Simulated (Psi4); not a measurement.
H$_{4}$F$_{2}$InN (SMILES N.[F][InH][F]), singlet, geometry from GFN2-xTB (such geometries of metal compounds can be far from the true shape) (core potentials on In).

Here is a job for Psi4.
```
memory 2 GB

molecule mol {
0 1
  In   -0.257308   -0.141398    0.296099
  H    -1.277276   -1.083577    1.190641
  F     1.573399    0.161740    0.943257
  F    -0.998459    1.373343   -0.713083
  N     0.809390   -0.597174   -1.693598
  H     0.482489    0.204374   -2.232035
  H     0.795557   -1.426992   -2.279126
  H     1.767117   -0.400815   -1.404703
}

set basis def2-sv(p)
set reference rks

energy('cam-b3lyp')
print_variables()
```

**Question.** What total energy does CAM-B3LYP/def2-SV(P) in Psi4 give?

**Answer.** -446.7351 Eh

**Question.** Predict the nuclear repulsion energy from CAM-B3LYP/def2-SV(P).

**Answer.** 216.4225 Eh

**Question.** Predict the number of basis functions from CAM-B3LYP/def2-SV(P).

**Answer.** 76

**Question.** Give the dipole moment at the level CAM-B3LYP/def2-SV(P).

**Answer.** 5.10 D
